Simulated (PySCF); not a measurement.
Isomers of C4H7ClFSi2 (doublet state), one GFN2-xTB conformer each. Single-point energies are computed at B3LYP/pcH-1 (PySCF, gas phase, no added dispersion term), electronic only. GFN2-xTB treats the open shell by occupation alone, and not every SCF solution was tested for stability.

**Question.** Rank them by B3LYP/pcH-1 energy, lowest first (kcal/mol).
A. `[CH2:1][C:2]#[C:3][Si@:4]([F:5])([SiH3:6])[CH2:7][Cl:8]` (doublet state) with C3–Si4–C7–Cl8 78°
B. `[CH3:1][C:2]#[C:3][Si@@:4]([F:5])([SiH2:6])[CH2:7][Cl:8]` (doublet state) with C3–Si4–Si6–H 70° and -64°, C3–Si4–C7–Cl8 -97°

**Answer.** B (0.0), A (0.1).

Neighbours under 5.0 kcal/mol apart (CC#C[Si@@](F)([SiH2])CCl and [CH2]C#C[Si@](F)([SiH3])CCl) can change places with a better method, another conformer or zero-point energy. GFN2-xTB itself gives, in the same order: 0.0, 9.2. Both levels put the same isomer lowest.

**Question.** As an exercise, what shares would exp(−E/RT) give at 1000 K from these electronic energies alone (no entropy, no degeneracies)?

**Answer.** RT = 1.987 kcal/mol: CC#C[Si@@](F)([SiH2])CCl 50.8 %, [CH2]C#C[Si@](F)([SiH3])CCl 49.2 %.

Cost: of two timed runs behind this (inputs of 15 atoms), the shorter needed 68 s of wall time and the longer 2.4 min, on one thread of AMD EPYC 9R45 or Arm Neoverse V1. The hosts were shared with other jobs, which can slow a run.
